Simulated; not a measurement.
Abstraction of Cl: C2H3ClSn + SnCl3 → C2H3Sn + SnCl4

Species: C2H3ClSn `C#[C][SnH2][Cl]`, singlet; SnCl3 `[Cl][Sn]([Cl])[Cl]`, doublet; C2H3Sn `C#[C][SnH2]`, doublet; SnCl4 (tin tetrachloride) `[Cl][Sn]([Cl])([Cl])[Cl]`, singlet. A radical takes Cl: the energy is the difference in strength between two Sn–Cl bonds in different surroundings.

Shapes, held fixed at every level: PBE0-D4/def2-TZVP. Programs: an electronic-structure code. Electronic energies: no zero-point or thermal term.

```csv
level,kind,ΔE (kJ/mol),less CCSD(T)/def2-TZVPP
HF/def2-SVP,Hartree–Fock,+37.3,+1.7
PBE-D4/def2-TZVPP,GGA,+50.4,+14.8
r2SCAN-D4/def2-TZVPP,meta-GGA,+44.4,+8.8
B2PLYP/def2-TZVPP,double hybrid,+47.0,+11.4
MP2/def2-SVP,perturbation theory,+32.5,-3.1
CCSD(T)/def2-SVP,coupled cluster or CI,+28.1,-7.5
CCSD/def2-SVP,coupled cluster or CI,+28.0,-7.6
CCSD(T)/def2-TZVPP,coupled cluster or CI,+35.6,0.0
```

The highest level, CCSD(T)/def2-TZVPP, gives ΔE = +35.6 kJ/mol; the levels span +28.0 to +50.4. The column of differences is taken from that level and isn't an error. No measured value is set beside it here. Open shells run unrestricted unless RO is named. For atoms past krypton def2 sets carry core potentials with scalar relativity. Correlated rows may include outer-core shells of Sn, which these sets cover unevenly.

Cost: 22 timed runs behind this (inputs of 4 to 7 atoms) took 1.6 s to 2.2 min of wall time each (median 6 s), on 2 to 4 threads of Arm Neoverse V1 or Arm Neoverse V2 (where recorded), plus one NVIDIA H100 GPU for one of the runs. Some hosts and some GPUs were shared, so the times are rough. The program was a development build.
